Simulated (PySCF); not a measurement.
Cartesian coordinates in Å; atom numbers follow the order of the lines, from 1:
```xyz
35

Ga   -0.341   -0.181   -0.902
O    -0.412   -0.164    1.273
C    -0.113    1.029    2.001
C     1.115    0.708    2.868
C     1.415   -0.767    2.567
C     0.097   -1.271    2.008
H    -0.990    1.298    2.612
H     0.055    1.829    1.268
H     1.969    1.354    2.621
H     0.886    0.863    3.932
H     2.197   -0.854    1.799
H     1.742   -1.330    3.452
H     0.182   -2.121    1.318
H    -0.619   -1.534    2.808
C     1.649   -0.261   -1.113
C     2.088   -0.269   -2.577
H     2.033   -1.166   -0.609
H     2.110    0.598   -0.592
H     3.184   -0.322   -2.699
H     1.666   -1.128   -3.126
H     1.754    0.638   -3.109
C    -1.257    1.564   -1.243
C    -0.347    2.768   -1.468
H    -1.958    1.757   -0.411
H    -1.907    1.418   -2.125
H    -0.904    3.703   -1.647
H     0.318    2.957   -0.607
H     0.318    2.619   -2.334
C    -1.401   -1.850   -1.166
C    -2.808   -1.802   -0.577
H    -0.846   -2.723   -0.776
H    -1.457   -2.019   -2.257
H    -3.391   -2.719   -0.772
H    -2.786   -1.661    0.517
H    -3.387   -0.958   -0.985
```

Geometry: PBE0-D3(BJ)/def2-SVP; GIAO shifts from PySCF 2.14, gas phase, non-relativistic, averaged over equivalent atoms.

At B3LYP/pcSseg-1 (pcSseg-2 on Ga) (365 basis functions):
```
                              atoms  δ (ppm)
                                Ga1    541.0
                                 O2     72.2
                              C3/C6     70.8
                              C4/C5     27.2
                        C16/C23/C30     13.0
                        C15/C22/C29      5.9
                      H7/H8/H13/H14     3.79
                     H9/H10/H11/H12     1.74
H19/H20/H21/H26/H27/H28/H33/H34/H35     1.15
            H17/H18/H24/H25/H31/H32     0.23
```

Scale: 71Ga (1798.95 ppm) vs [Ga(H2O)6]3+; 17O (334.04 ppm) vs H2O; TMS for 13C (179.24 ppm), 1H (31.38 ppm) (reference shieldings calculated alike).

Estimate the result of repeating the calculation with PBE0/pcSseg-1 (pcSseg-2 on Ga).

## Answers


```tsv
atoms	δ at PBE0/pcSseg-1 (pcSseg-2 on Ga)	change
Ga1	526.7	-14.3
O2	66.0	-6.2
C3/C6	69.7	-1.1
C4/C5	26.4	-0.8
C16/C23/C30	12.3	-0.7
C15/C22/C29	4.1	-1.8
H7/H8/H13/H14	3.76	-0.03
H9/H10/H11/H12	1.74	+0.00
H19/H20/H21/H26/H27/H28/H33/H34/H35	1.12	-0.03
H17/H18/H24/H25/H31/H32	0.18	-0.05
```

Referencing at the same level of theory: [Ga(H2O)6]3+ for 71Ga (1817.03 ppm); 17O (334.56 ppm) vs H2O; TMS for 13C (184.41 ppm), 1H (31.27 ppm).

The largest change is at Ga1 (Ga bonded to 3 C, O). Cost: 365 basis functions. The order of the carbon signals is the same at both levels.

Relativistic effects, spin–orbit coupling among them, are left out; they matter for Ga and for the light atoms bonded to it. Experimental scales use liquid or dissolved standards, which lie at an offset from isolated H2O (liquid H2O: subtract about 36 ppm).

Wall time of the runs with 35 atoms in the input: B3LYP/pcSseg-1 Ga:pcSseg-2 NMR shielding, 68 s; PBE0/pcSseg-1 Ga:pcSseg-2 NMR shielding, 83 s. They ran on 2 threads of AMD EPYC 9R45. This isn't a like-for-like benchmark. The hosts were shared with other jobs.
